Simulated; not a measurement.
Species: Ra77+. Configuration: [Ne] 3s1. Calculated with a radial shooting solver on a logarithmic mesh with Libxc functionals: Dirac Kohn-Sham, exchange-only B88, spin-unpolarised, spherical densities, point nucleus.

Unscreened Slater integrals over Kohn-Sham orbitals (cm^-1). Large and small components are both included.

integral,value
"F0(3s1/2,3s1/2)",1364400
"F0(3s1/2,2p3/2)",1772900
"G1(3s1/2,2p3/2)",186760
"F0(3s1/2,2p1/2)",1834300
"G1(3s1/2,2p1/2)",191810
"F0(3s1/2,2s1/2)",1769500
"G0(3s1/2,2s1/2)",177820
"F0(2p3/2,2p3/2)",3458100
"F2(2p3/2,2p3/2)",1645200
"F0(2p3/2,2p1/2)",3747300
"G2(2p3/2,2p1/2)",1569800
"F0(2p3/2,2s1/2)",3372200
"G1(2p3/2,2s1/2)",1910900
"F0(2p1/2,2p1/2)",4153900
"F0(2p1/2,2s1/2)",3647100
"G1(2p1/2,2s1/2)",1820400
"F0(2s1/2,2s1/2)",3347900

Run time: the run behind this took 0.07 s of wall time on one thread (processor not recorded).
